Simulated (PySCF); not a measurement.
PySCF input (TPSSh/def2-TZVPD):

```python
from pyscf import gto, scf, dft

mol = gto.M(
    atom='''
    P     1.23783151   -0.01437663   -0.01218428
    P    -1.23783151    0.01437663    0.01218428
    O     0.01288731    1.10581896    0.00446246
    O    -0.01288731   -1.10581896   -0.00446246
    ''',
    basis='def2-tzvpd',
    charge=0,
    spin=0,
    verbose=4,
)

mf = dft.RKS(mol, xc='tpssh').density_fit(auxbasis='def2-universal-jkfit')
mf.grids.level = 3
mf.conv_tol = 1e-9
mf.max_cycle = 100
mf.max_memory = 1500
mf.kernel()
if not mf.converged:
    mf = mf.newton()
    mf.kernel(mf.make_rdm1())
mf.analyze()
```

Output:

```
PySCF version 2.14.0

[INPUT] verbose = 4
[INPUT] num. atoms = 4
[INPUT] num. electrons = 46
[INPUT] charge = 0
[INPUT] spin (= nelec alpha-beta = 2S) = 0
[INPUT] symmetry False subgroup None
[INPUT] Mole.unit = angstrom
[INPUT] Symbol           X                Y                Z      unit          X                Y                Z       unit  Magmom
[INPUT]  1 P      1.237831510000  -0.014376630000  -0.012184280000 AA    2.339162542257  -0.027167893294  -0.023024952225 Bohr   0.0
[INPUT]  2 P     -1.237831510000   0.014376630000   0.012184280000 AA   -2.339162542257   0.027167893294   0.023024952225 Bohr   0.0
[INPUT]  3 O      0.012887310000   1.105818960000   0.004462460000 AA    0.024353486382   2.089694977751   0.008432827242 Bohr   0.0
[INPUT]  4 O     -0.012887310000  -1.105818960000  -0.004462460000 AA   -0.024353486382  -2.089694977751  -0.008432827242 Bohr   0.0

nuclear repulsion = 216.415636145445
number of shells = 58
number of NR pGTOs = 248
number of NR cGTOs = 166
basis = def2-tzvpd
ecp = {}

******** <class 'pyscf.df.df_jk.DFRKS'> ********
method = DFRKS
initial guess = minao
damping factor = 0
level_shift factor = 0
DIIS = <class 'pyscf.scf.diis.CDIIS'>
diis_start_cycle = 1
diis_space = 8
diis_damp = 0
SCF conv_tol = 1e-09
SCF conv_tol_grad = None
SCF max_cycles = 100
direct_scf = False
XC library pyscf.dft.libxc version 7.1.2
    S. Lehtola, C. Steigemann, M. J. T. Oliveira, and M. A. L. Marques,  SoftwareX 7, 1–5 (2018)
XC functionals = tpssh
    V. N. Staroverov, G. E. Scuseria, J. Tao, and J. P. Perdew,  J. Chem. Phys. 119, 12129 (2003)
radial grids:
    Treutler-Ahlrichs [JCP 102, 346 (1995); DOI:10.1063/1.469408] (M4) radial grids

becke partition: Becke, JCP 88, 2547 (1988); DOI:10.1063/1.454033
pruning grids: <function nwchem_prune>
grids dens level: 3
symmetrized grids: False
atomic radii adjust function: <function treutler_atomic_radii_adjust>
small_rho_cutoff = 0
Set gradient conv threshold to 3.16228e-05
Initial guess from minao.
tot grids = 66528
******** <class 'pyscf.df.df.DF'> ********
auxbasis = def2-universal-jkfit
init E= -833.936335191604
  HOMO = -0.186494143923611  LUMO = -0.145833735831423  gap/eV = 1.10643
cycle= 1 E= -833.143214052073  delta_E= 0.793  |g|= 0.894  |ddm|= 1.95
  HOMO = -0.181094255698925  LUMO = -0.0874637408305425  gap/eV = 2.54782
cycle= 2 E= -832.64112078729  delta_E= 0.502  |g|= 1.81  |ddm|= 1.46
  HOMO = -0.200460053297888  LUMO = -0.117967836647355  gap/eV = 2.24473
cycle= 3 E= -833.278377063776  delta_E= -0.637  |g|= 0.0908  |ddm|= 1.03
[...]
cycle= 8 E= -833.280276305445  delta_E= -6.08e-10  |g|= 9.77e-06  |ddm|= 4.9e-05
  HOMO = -0.19706822534296  LUMO = -0.112344432635255  gap/eV = 2.30545
Extra cycle  E= -833.2802763054  delta_E= 4.48e-11  |g|= 1.83e-05  |ddm|= 1.68e-05
converged SCF energy = -833.2802763054
**** SCF Summaries ****
Total Energy =                        -833.280276305400321
Nuclear Repulsion Energy =             216.415636145445148
One-electron Energy =                -1581.369328559638461
Two-electron Energy =                  531.673416108792935
Two-electron Coulomb Energy =          595.422937432339836
DFT Exchange-Correlation Energy =      -63.749521323546858
HOMO-LUMO gap [eV] =                     2.305451828447818
**** MO energy ****
MO #1   energy= -76.9988227042276  occ= 2
MO #2   energy= -76.9988206014323  occ= 2
MO #3   energy= -19.1260076308665  occ= 2
MO #4   energy= -19.126005985858   occ= 2
MO #5   energy= -6.54725742011851  occ= 2
MO #6   energy= -6.54724910330498  occ= 2
MO #7   energy= -4.6998493000277   occ= 2
MO #8   energy= -4.69984667459706  occ= 2
MO #9   energy= -4.69494331666372  occ= 2
MO #10  energy= -4.69484216367094  occ= 2
MO #11  energy= -4.69136438874022  occ= 2
MO #12  energy= -4.69135674488566  occ= 2
MO #13  energy= -1.09901631056653  occ= 2
MO #14  energy= -0.994337158739206 occ= 2
MO #15  energy= -0.645745540910397 occ= 2
MO #16  energy= -0.525215874325683 occ= 2
MO #17  energy= -0.510002570318795 occ= 2
MO #18  energy= -0.454959979541627 occ= 2
MO #19  energy= -0.414664739381144 occ= 2
MO #20  energy= -0.360193942719068 occ= 2
MO #21  energy= -0.352110295318449 occ= 2
MO #22  energy= -0.319784669241769 occ= 2
MO #23  energy= -0.19706822534296  occ= 2
MO #24  energy= -0.112344432635255 occ= 0
MO #25  energy= -0.0906221778849335 occ= 0
MO #26  energy= -0.00854065055362019 occ= 0
MO #27  energy= 0.00552541398630035 occ= 0
MO #28  energy= 0.0253588273361088 occ= 0
MO #29  energy= 0.0287559877897812 occ= 0
MO #30  energy= 0.0644825708283109 occ= 0
MO #31  energy= 0.0666835896232799 occ= 0
MO #32  energy= 0.088875310597183  occ= 0
MO #33  energy= 0.0912684163891104 occ= 0
MO #34  energy= 0.097968868094774  occ= 0
MO #35  energy= 0.121377343056069  occ= 0
MO #36  energy= 0.124061027381155  occ= 0
MO #37  energy= 0.142740059011167  occ= 0
MO #38  energy= 0.144863948954577  occ= 0
MO #39  energy= 0.158134245211984  occ= 0
MO #40  energy= 0.178514044131959  occ= 0
MO #41  energy= 0.192096493340674  occ= 0
MO #42  energy= 0.194505511339823  occ= 0
MO #43  energy= 0.212445878064705  occ= 0
MO #44  energy= 0.231725603277287  occ= 0
MO #45  energy= 0.23772064654352   occ= 0
MO #46  energy= 0.237993267301103  occ= 0
MO #47  energy= 0.259888612782102  occ= 0
MO #48  energy= 0.282871637385029  occ= 0
MO #49  energy= 0.314175514491228  occ= 0
MO #50  energy= 0.353379570217702  occ= 0
MO #51  energy= 0.359572487022067  occ= 0
MO #52  energy= 0.365461782064868  occ= 0
MO #53  energy= 0.373954729642781  occ= 0
MO #54  energy= 0.378385224955833  occ= 0
MO #55  energy= 0.380695985212406  occ= 0
MO #56  energy= 0.382711876440021  occ= 0
MO #57  energy= 0.384575528688644  occ= 0
MO #58  energy= 0.410136532955475  occ= 0
MO #59  energy= 0.436758794958592  occ= 0
MO #60  energy= 0.441901830392095  occ= 0
MO #61  energy= 0.479335486874578  occ= 0
MO #62  energy= 0.499176717060798  occ= 0
MO #63  energy= 0.505242654762526  occ= 0
MO #64  energy= 0.518527199292146  occ= 0
MO #65  energy= 0.546594095375028  occ= 0
MO #66  energy= 0.561948842908766  occ= 0
MO #67  energy= 0.566375651756077  occ= 0
MO #68  energy= 0.570551838255798  occ= 0
MO #69  energy= 0.608897210960715  occ= 0
MO #70  energy= 0.613511936564247  occ= 0
MO #71  energy= 0.676935246826761  occ= 0
MO #72  energy= 0.680958383705044  occ= 0
MO #73  energy= 0.689342791421791  occ= 0
MO #74  energy= 0.694096286848149  occ= 0
MO #75  energy= 0.723766048225954  occ= 0
MO #76  energy= 0.749218409484139  occ= 0
MO #77  energy= 0.839961288801391  occ= 0
MO #78  energy= 0.841618909271587  occ= 0
MO #79  energy= 0.853158452980753  occ= 0
MO #80  energy= 0.874510972382372  occ= 0
MO #81  energy= 0.878987589060177  occ= 0
MO #82  energy= 1.01962149871232   occ= 0
MO #83  energy= 1.02443829500135   occ= 0
MO #84  energy= 1.02501099528436   occ= 0
MO #85  energy= 1.18119311346231   occ= 0
MO #86  energy= 1.19487180250127   occ= 0
MO #87  energy= 1.24948737949504   occ= 0
MO #88  energy= 1.26638595409801   occ= 0
MO #89  energy= 1.29480076591982   occ= 0
MO #90  energy= 1.3029196092525    occ= 0
MO #91  energy= 1.31651336574839   occ= 0
MO #92  energy= 1.34134729328814   occ= 0
MO #93  energy= 1.34419067548453   occ= 0
MO #94  energy= 1.35098798406312   occ= 0
MO #95  energy= 1.39354769177292   occ= 0
MO #96  energy= 1.43662659554977   occ= 0
MO #97  energy= 1.44766592765325   occ= 0
MO #98  energy= 1.47801132645572   occ= 0
MO #99  energy= 1.50941185339786   occ= 0
MO #100 energy= 1.5230318633423    occ= 0
MO #101 energy= 1.53690443423944   occ= 0
MO #102 energy= 1.55468407671802   occ= 0
MO #103 energy= 1.58220238231445   occ= 0
MO #104 energy= 1.61197266873278   occ= 0
MO #105 energy= 1.62963145770061   occ= 0
MO #106 energy= 1.66155434330439   occ= 0
MO #107 energy= 1.72310174569067   occ= 0
[...]
```
